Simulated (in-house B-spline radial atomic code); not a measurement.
## The curium ion Cm⁵⁺: [Ar] (3d3/2)4 (3d5/2)5 4s2 4p6 4d10 4f14 5s2 5p6 5d10 5f6 6s2 6p6 (with a hole in an inner shell)

Method: Dirac-Hartree-Fock, average of the jj configuration, Fermi nucleus of rms radius 5.81532 fm. Calculated with a radial B-spline atomic code at the basis-set limit.

Z_r = [3n² - l(l+1)]/(2<r>); Z_e = n√(-2ε); the last column is Slater's effective charge. Values are occupation-weighted means over j. An effective charge above Z reflects the relativistic contraction of the inner shells.

```csv
shell,electrons,ε (eV),<r> (bohr),Z_r,Z_e,Slater
1s,2,-129390,0.01281,117.12,97.52,95.70
2s,2,-24910,0.05286,113.50,85.58,91.85
2p,6,-20873,0.04975,100.51,78.34,91.85
3s,2,-6559.8,0.1375,98.20,65.87,84.75
3p,6,-5415.5,0.1416,88.28,59.85,84.75
3d,9,-4313.4,0.1308,80.30,53.42,75.20
4s,2,-1823.3,0.2965,80.94,46.31,69.10
4p,6,-1436.9,0.3178,72.38,41.11,69.10
4d,10,-1012.1,0.33,63.64,34.50,57.85
4f,14,-599.51,0.3211,56.05,26.55,46.45
5s,2,-480.15,0.6103,61.45,29.70,39.35
5p,6,-352.43,0.6795,53.71,25.45,39.35
5d,10,-203.56,0.7882,43.77,19.34,25.85
6s,2,-123.44,1.308,41.27,18.07,14.15
6p,6,-86.485,1.536,34.50,15.13,14.15
5f,6,-73.76,1.058,29.76,11.64,17.25
```

The least bound orbital is 5f7/2 at -72.94 eV, while the most diffuse is 6p3/2 (<r> = 1.597 bohr against 1.068 bohr): energy order and size order differ. The part-filled 3d shell lies below the filled 6p shell in orbital energy.

For the 1s electron the small component carries 14.1 % of the norm, the zero-frequency Breit interaction raises the level by 594.4 eV, self-energy by 417.3 eV, and vacuum polarisation lowers it by 111 eV.

The calculation behind this needed 2.7 s (wall time) on one thread (processor not recorded).
